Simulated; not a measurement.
Ionisation ladder of curium, from Cm III to Cm XXIV. Each ion is in the ground configuration listed by NIST, and IE = E(next ion) - E(this ion). All-electron calculation, scalar-relativistic Kohn-Sham, SCAN, spin-polarised, spherical densities, finite nucleus; open shells are filled with parallel spins first (spin-orbit coupling, left out, can overturn this in heavy ions); meta-GGA in the generalised Kohn-Sham scheme; Fermi nuclear charge, rms radius 5.8153 fm. Program: a radial shooting solver on a logarithmic mesh with Libxc functionals.

species,configuration,"IE, Delta-SCF (eV)",-e(HOMO) (eV),HOMO,"IE, NIST (eV)",kind,error (eV)
Cm III,[Rn] 5f8,20.667,14.247,5f down,20.1,semi-emp.,+0.567
Cm IV,[Rn] 5f7,39.931,32.286,5f up,37.7,semi-emp.,+2.231
Cm V,[Rn] 5f6,55.947,47.690,5f up,51,theory,+4.947
Cm VI,[Rn] 5f5,73.049,64.275,5f up,69,theory,+3.949
Cm VII,[Rn] 5f4,107.35,81.879,5f up,97,theory,+10.4
Cm VIII,[Hg] 5f5 6p4,109.75,95.536,5f up,112,theory,-2.3
Cm IX,[Hg] 5f5 6p3,130.37,111.94,5f up,128,theory,+2.4
Cm X,[Hg] 5f5 6p2,138.61,128.57,5f up,144,theory,-5.4
Cm XI,[Hg] 5f4 6p2,159.17,148.74,5f up,167,theory,-7.8
Cm XII,[Hg] 5f3 6p2,180.48,169.70,5f up,190,theory,-9.5
Cm XIII,[Hg] 5f2 6p2,202.45,190.58,6p up,213,theory,-10.5
Cm XIV,[Hg] 5f1 6p2,217.23,209.40,6p up,235,theory,-17.8
Cm XV,[Hg] 5f1 6p1,233.37,225.74,6p up,253,theory,-19.6
Cm XVI,[Hg] 5f1,263.25,251.53,5f up,272,theory,-8.8
Cm XVII,[Hg],314.77,306.60,6s,311,theory,+3.8
Cm XVIII,[Xe] 4f14 5d10 6s1,335.42,327.11,6s up,332,theory,+3.4
Cm XIX,[Xe] 4f14 5d10,467.45,453.57,5d,460,theory,+7.5
Cm XX,[Xe] 4f14 5d9,496.08,482.07,5d down,489,theory,+7.1
Cm XXI,[Xe] 4f14 5d8,524.98,510.86,5d down,518,theory,+7.0
Cm XXII,[Xe] 4f14 5d7,554.10,539.90,5d down,550,theory,+4.1
Cm XXIII,[Xe] 4f14 5d6,583.36,569.15,5d down,580,theory,+3.4
Cm XXIV,[Xe] 4f14 5d5,624.02,609.14,5d up,611,theory,+13.0

Reference values: NIST Atomic Spectra Database (exp. = measured, semi-emp. = semi-empirical, theory = theoretical value adopted there). Errors are taken from the NIST values before rounding. The ionisation energy per charge of the ion left behind rises most, in proportion, at Cm IV ([Rn] 5f7), from 6.889 to 9.983 eV. Open shells are spherical and high-spin; term and fine-structure splittings are not resolved. Spin-orbit splitting is averaged out at the scalar-relativistic level.

Timing: 23 timed runs behind this needed 0.26 to 0.38 s of wall time each (median 0.29 s), on one thread (processor not recorded).
